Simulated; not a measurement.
All-electron atom: Cm V in [Rn] 5f6.

Method: Dirac Kohn-Sham, PBE, spin-unpolarised, spherical densities, finite nucleus; open shells fill j = l - 1/2 first; Fermi nuclear charge, rms radius 5.8153 fm; computed with a radial shooting solver on a logarithmic mesh with Libxc functionals.

Energy parts (eV):
part                       energy
total                  -852715.59
kinetic                1068265.69
electron-nucleus      -2219031.56
Hartree                 312113.98
exchange-correlation    -14063.70

Orbitals (lengths in bohr, moments of r in powers of bohr; <r^-3> diverges for s and p1/2):
orbital,occ.,eigenvalue (eV),<r^-3>
1s1/2,2,-128401.7,-
2s1/2,2,-24412.61,-
2p1/2,2,-23606.94,-
2p3/2,4,-18867.97,41290
3s1/2,2,-6279.519,-
3p1/2,2,-5905.275,-
3p3/2,4,-4801.216,10440
3d3/2,4,-4205.977,1865
3d5/2,6,-3987.506,1399
4s1/2,2,-1671.906,-
4p1/2,2,-1499.625,-
4p3/2,4,-1205.585,2820
4d3/2,4,-931.0676,477.5
4d5/2,6,-877.7780,347.9
4f5/2,6,-516.3790,88.21
4f7/2,8,-501.9899,82.08
5s1/2,2,-411.7884,-
5p1/2,2,-342.4484,-
5p3/2,4,-269.1699,700.1
5d3/2,4,-167.0331,100.4
5d5/2,6,-156.0428,71.98
6s1/2,2,-94.0163,-
6p1/2,2,-72.8298,-
6p3/2,4,-59.8160,120.5
5f5/2,6,-46.3053,9.769
5f7/2,0,-44.7864,8.896
6d3/2,0,-34.8402,11.56
6d5/2,0,-33.5856,8.249
7s1/2,0,-32.2797,-

The highest occupied level is 5f5/2 at -46.305 eV. The electron density at the nucleus is 8.671e+06 e/bohr^3. For comparison, the ionisation energy in NIST's Atomic Spectra Database is 51 eV (theoretical). In exact Kohn-Sham theory the highest level is minus the ionisation energy, but local and semilocal functionals leave it too shallow, through self-interaction and a potential that decays too fast; potentials with the right tail come closer.

Beside tabulated values, note that spin-unpolarised runs miss the spin-polarisation part of the exchange energy of open shells.

Cost: the calculation behind this took 0.27 s of wall time on one thread (processor not recorded).
